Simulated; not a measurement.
Fe(1,2-C2B9H11)(CO)3 (C5H11B9FeO3), relaxed as a singlet with RKS PBE-D4/def2-SVP, starting from the GFN1-xTB geometry. Force threshold 0.03 eV/Å.

Start:

| atom | x (Å) | y (Å) | z (Å) |
| --- | --- | --- | --- |
| Fe1 | -1.129 | -0.582 | 1.203 |
| C2 | 0.529 | 0.902 | 0.904 |
| B3 | -1.148 | -0.157 | -0.946 |
| B4 | 1.565 | 0.790 | -1.694 |
| B5 | -0.205 | 1.245 | -1.706 |
| B6 | 0.881 | 1.938 | -0.470 |
| B7 | 1.700 | -0.833 | -0.883 |
| C8 | -0.664 | 1.200 | -0.033 |
| B9 | 2.023 | 0.666 | 0.065 |
| B10 | 0.017 | -1.465 | -0.519 |
| B11 | 1.030 | -0.712 | 0.807 |
| B12 | 0.297 | -0.455 | -2.028 |
| H13 | 0.580 | 1.470 | 1.827 |
| H14 | -2.238 | -0.205 | -1.415 |
| H15 | 2.319 | 1.166 | -2.514 |
| H16 | -0.804 | 1.957 | -2.427 |
| H17 | 0.992 | 3.086 | -0.239 |
| H18 | 2.543 | -1.610 | -1.150 |
| H19 | -1.361 | 1.967 | 0.287 |
| H20 | 3.019 | 0.961 | 0.617 |
| H21 | -0.121 | -2.623 | -0.729 |
| H22 | 1.612 | -1.212 | 1.713 |
| H23 | 0.170 | -0.974 | -3.077 |
| C24 | -2.886 | -0.274 | 1.163 |
| O25 | -4.015 | -0.120 | 1.175 |
| C26 | -1.018 | -0.258 | 2.954 |
| O27 | -0.974 | -0.078 | 4.079 |
| C28 | -1.273 | -2.342 | 1.406 |
| O29 | -1.442 | -3.447 | 1.631 |

```json
{"step": "1", "energy (eV)": "-51941.0898", "largest force component (eV/Å)": "1.749", "SCF passes": "42"}
{"step": "2", "energy (eV)": "-51941.4188", "largest force component (eV/Å)": "0.614", "SCF passes": "24"}
{"step": "3", "energy (eV)": "-51941.5022", "largest force component (eV/Å)": "0.198", "SCF passes": "25"}
{"step": "4 (rejected)", "energy (eV)": "-51941.5018", "largest force component (eV/Å)": "0.200", "SCF passes": "22"}
{"step": "5", "energy (eV)": "-51941.5150", "largest force component (eV/Å)": "0.065", "SCF passes": "23"}
{"step": "6", "energy (eV)": "-51941.5219", "largest force component (eV/Å)": "0.082", "SCF passes": "23"}
{"step": "7", "energy (eV)": "-51941.5332", "largest force component (eV/Å)": "0.174", "SCF passes": "22"}
{"step": "8", "energy (eV)": "-51941.5461", "largest force component (eV/Å)": "0.372", "SCF passes": "30"}
{"step": "9", "energy (eV)": "-51941.5539", "largest force component (eV/Å)": "0.419", "SCF passes": "22"}
{"step": "10", "energy (eV)": "-51941.5623", "largest force component (eV/Å)": "0.375", "SCF passes": "23"}
{"step": "11", "energy (eV)": "-51941.5710", "largest force component (eV/Å)": "0.363", "SCF passes": "22"}
{"step": "12", "energy (eV)": "-51941.5766", "largest force component (eV/Å)": "0.285", "SCF passes": "23"}
{"step": "13", "energy (eV)": "-51941.5802", "largest force component (eV/Å)": "0.176", "SCF passes": "22"}
{"step": "14", "energy (eV)": "-51941.5821", "largest force component (eV/Å)": "0.052", "SCF passes": "24"}
{"step": "15", "energy (eV)": "-51941.5828", "largest force component (eV/Å)": "0.037", "SCF passes": "23"}
{"step": "16", "energy (eV)": "-51941.5831", "largest force component (eV/Å)": "0.018", "SCF passes": "23"}
{"step": "17", "energy (eV)": "-51941.5834", "largest force component (eV/Å)": "0.043", "SCF passes": "24"}
{"step": "18", "energy (eV)": "-51941.5835", "largest force component (eV/Å)": "0.032", "SCF passes": "23"}
{"step": "19", "energy (eV)": "-51941.5835", "largest force component (eV/Å)": "0.012", "SCF passes": "23"}
```

Force components are those of the run's own axes.

End:

| atom | x (Å) | y (Å) | z (Å) |
| --- | --- | --- | --- |
| Fe1 | -1.044 | -0.514 | 1.166 |
| C2 | 0.664 | 0.734 | 0.993 |
| B3 | -1.222 | 0.049 | -0.902 |
| B4 | 1.482 | 0.770 | -1.643 |
| B5 | -0.193 | 1.373 | -1.529 |
| B6 | 0.986 | 1.824 | -0.294 |
| B7 | 1.502 | -0.911 | -1.041 |
| C8 | -0.585 | 1.270 | 0.119 |
| B9 | 2.022 | 0.428 | 0.021 |
| B10 | -0.164 | -1.411 | -0.631 |
| B11 | 1.024 | -0.903 | 0.674 |
| B12 | 0.120 | -0.318 | -2.016 |
| H13 | 0.859 | 1.211 | 1.962 |
| H14 | -2.347 | 0.141 | -1.332 |
| H15 | 2.246 | 1.186 | -2.481 |
| H16 | -0.707 | 2.242 | -2.187 |
| H17 | 1.272 | 2.959 | -0.010 |
| H18 | 2.299 | -1.722 | -1.449 |
| H19 | -1.192 | 2.087 | 0.532 |
| H20 | 3.117 | 0.612 | 0.492 |
| H21 | -0.506 | -2.552 | -0.841 |
| H22 | 1.631 | -1.562 | 1.485 |
| H23 | -0.106 | -0.689 | -3.144 |
| C24 | -2.711 | -0.957 | 0.763 |
| O25 | -3.796 | -1.295 | 0.547 |
| C26 | -1.534 | 0.290 | 2.688 |
| O27 | -1.841 | 0.822 | 3.669 |
| C28 | -0.717 | -2.067 | 1.945 |
| O29 | -0.558 | -3.097 | 2.445 |

By distances, no bond broke or formed. The bond that changes most is Fe1–C2, from 2.25 to 2.12 Å (atoms count from 1).

The force fell under the threshold at step 16, but the optimiser went on. No frequencies were taken in this run, so the end may be a saddle point.

Hardware: 2 threads of AMD EPYC 7R13 on a shared host and a share (18 GiB) of an NVIDIA H100 80GB HBM3. Wall time 66 s.
